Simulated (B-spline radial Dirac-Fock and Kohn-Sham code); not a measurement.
Level of theory: Dirac-Fock (average of configuration) total-energy differences with a finite nucleus, the Breit interaction including its frequency dependence, and self-energy and vacuum-polarisation corrections; an atomic code on a B-spline grid. Free neutral atoms.

Question: Order these X-ray lines by photon energy, lowest first.
A. Md Lβ6
B. Sr Kβ3
C. Lr Lγ5
D. Fm Lβ4
E. Bk Lγ2
F. In Kβ2''

Answer: B (15821.7 eV), A (19325.5 eV), D (20799.4 eV), E (23698.2 eV), C (26917.7 eV), F (27850.4 eV).

Values without a named source are computed, but for edge energies of neutral atoms, which are taken from tables.
